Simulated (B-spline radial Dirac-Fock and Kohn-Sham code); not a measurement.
## Auger decay of the 4d3/2 hole in U

System: neutral uranium in the configuration [Rn] 5f4 7s2 (an excited configuration).

Model: a relativistic independent-particle model: LDA orbitals of the hole state, radiative multipoles to third order, Auger rates from the Coulomb interaction with a continuum orbital, Dirac-Fock energies. Program: an atomic code on a B-spline grid. Kinetic energies are configuration averages from the vacuum level; the two-hole energies are estimated from single-hole states.

| transition | kinetic energy (eV) | width (meV) | share (%) |
| --- | --- | --- | --- |
| N4-N6O1 | 44.54 | 772 | 12.5 |
| N4-N6O2 | 112.0 | 678 | 11.0 |
| N4-N6O3 | 167.3 | 823 | 13.3 |
| N4-N6O4 | 269.4 | 805 | 13.0 |
| N4-N6O5 | 277.6 | 839 | 13.6 |
| N4-N7O4 | 279.9 | 868 | 14.0 |
| N4-N6P1 | 330.4 | 146 | 2.4 |
| N4-N6P3 | 361.9 | 116 | 1.9 |
| N4-O3O4 | 455.2 | 110 | 1.8 |
| N4-O4O5 | 563.8 | 136 | 2.2 |

Coster-Kronig rates are the weakest part of this model and often come out 1.5 to 2.5 times too large. The listed channels hold 86 % of the non-radiative rate. Summed by principal shells, of 6.18 eV in all: NNO 82.6 %, NOO 9.5 %, NNP 6.7 %, NOP 0.8 %, NNQ 0.4 %.

Values without a named source are computed, but for edge energies of neutral atoms, which are taken from tables.
